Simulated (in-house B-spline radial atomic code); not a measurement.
What moves the levels of Mt ([Rn] 5f14 6d7 7s2)? Method: Dirac-Hartree-Fock, average of configuration, Fermi nucleus of rms radius 6.01962 fm. Calculated with an all-electron radial atomic-structure program (B-spline basis).

Baseline run (computed): total energy -43925.6744 hartree, 1s1/2 at -6571.008 hartree, 6d5/2 at -9.5484 eV with <r> = 2.024 bohr.

Scaling the speed of light c (a factor of 100 is close to the non-relativistic limit):

```json
{"c/c0": "0.95", "ΔE (hartree)": "-982.17", "6d5/2 level (eV)": "-8.94714", "6d5/2 <r> (bohr)": "2.059"}
{"c/c0": "0.98", "ΔE (hartree)": "-359.41", "6d5/2 level (eV)": "-9.31648", "6d5/2 <r> (bohr)": "2.037"}
{"c/c0": "1.02", "ΔE (hartree)": "322.81", "6d5/2 level (eV)": "-9.76881", "6d5/2 <r> (bohr)": "2.012"}
{"c/c0": "3", "ΔE (hartree)": "5110", "6d5/2 level (eV)": "-14.4735", "6d5/2 <r> (bohr)": "1.839"}
{"c/c0": "100", "ΔE (hartree)": "5543.7", "6d5/2 level (eV)": "-15.0314", "6d5/2 <r> (bohr)": "1.824"}
```

Changing the nucleus:

```
                                           nucleus  ΔE (eV)
         Gaussian nucleus of rms radius 6.01962 fm    -34.8
uniform spherical nucleus of rms radius 6.01962 fm     6.44
            Gaussian nucleus of rms radius 0.01 fm    -3180
             Fermi nucleus of rms radius 5.8992 fm    -74.9
               Fermi nucleus of rms radius 6.14 fm     75.1
```

A larger nucleus binds the electrons less, roughly as the density at the nucleus times the change of the nuclear <r²>. At equal rms radius the shape enters only through higher moments. A radius of 0.01 fm is nearly a point.

Task: The nuclear charge is raised by 0.1. What does the Hellmann-Feynman theorem predict for the energy, and what is found?

Result: dE/dZ ≈ -Σ<1/r>, which is -1100.76 at the start and -1102.97 at the end; their mean times 0.1 is -110.19 hartree, and the two runs differ by -110.12 hartree. The gap comes from the finite nucleus, inside which the potential is weaker than 1/r.

Run times: 12 timed runs behind this took 1.4 to 3.1 s of wall time each (median 1.9 s), on one thread (processor not recorded).
